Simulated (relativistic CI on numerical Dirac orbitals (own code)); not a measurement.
Calculated at this level of theory: Dirac-Coulomb-Breit CI, separate exchange-only KLI orbitals for each configuration, model QED (radiative potential, 1s self-energy scaled to tabulated hydrogen-like ionisation energies), unscaled Slater integrals (own radial code, finite nucleus).

Configurations in the expansion (outside the closed core [Ar] 3d10): 4s²4p⁶4d, 4s²4p⁶4f, 4s²4p⁵4d², 4s²4p⁵4d4f, 4s4p⁶4d², 4s4p⁶4d4f, 4s²4p⁶5s, 4s²4p⁶5p, 4s²4p⁶5d, 4p⁶4d²4f, 4s²4p⁵4d5s, 4s²4p⁶5f, 4s4p⁶4f5s, 4s²4p⁵4d5p, 4s²4p⁶5g, 4s²4p⁵4d5d, 4s4p⁶4d5s, 4p⁶4d³, 4p⁵4d⁴, 4p⁵4d³4f, 4p⁶4d4f², 4p⁶4f³, 4p⁵4d²4f², 4p⁵4d4f³, 4p⁶4f²5s, 4s4p⁶4f², 4s4p⁵4f³, 4s4p⁶4f5p, 4s4p⁵4f²5p, 4p⁶4f²5p. Double excitations out of closed p, d and f shells are left out; levels of such configurations are missing from the list, as are those of other unlisted configurations, and high levels can miss mixing partners. These lack a partner that the ground configuration has and come out too high: 4s²4p⁵4d5s, 4s²4p⁵4d5p, 4s²4p⁵4d5d, 4s²4p⁶5d, 4s²4p⁶5f.

At this charge energies of transitions that change n are usually good to better than 1 %, and those within a shell (Δn = 0) to a few per cent.

Outline of the computed level scheme of Pa LV. Lowest level of each configuration: 4s²4p⁶4d ²D3/2 at 0.000 eV; 4s²4p⁵4d² ⁴D°3/2 at 216.222 eV; 4s²4p⁶4f ²F°7/2 at 328.680 eV; 4s²4p⁵4d4f ⁴G5/2 at 524.813 eV.

Some strong electric-dipole decays among the lowest 45 levels: 4s²4p⁵4d² ²D°3/2 → 4s²4p⁶4d ²D3/2 (1.2e+13 s⁻¹); 4s²4p⁵4d² ²P°1/2 → 4s²4p⁶4d ²D3/2 (5.9e+12 s⁻¹); 4s²4p⁶4f ²F°5/2 → 4s²4p⁶4d ²D3/2 (3.3e+12 s⁻¹); 4s²4p⁵4d² ²D°5/2 → 4s²4p⁶4d ²D5/2 (2.7e+12 s⁻¹); 4s²4p⁵4d² ²P°1/2 → 4s²4p⁶4d ²D3/2 (2.4e+12 s⁻¹); 4s²4p⁵4d² ⁴G°5/2 → 4s²4p⁶4d ²D3/2 (2.3e+12 s⁻¹); 4s²4p⁵4d² ²P°3/2 → 4s²4p⁶4d ²D5/2 (2.0e+12 s⁻¹); 4s²4p⁵4d² ²D°3/2 → 4s²4p⁶4d ²D3/2 (1.8e+12 s⁻¹).

LS names give the leading component of a level, which can be under half, so a name can repeat, a term be missing and a line seem to break the LS rules.

Run time: the run behind this took 16 s of wall time on one thread of Arm Neoverse V1. The host was shared with other jobs, which can slow a run.
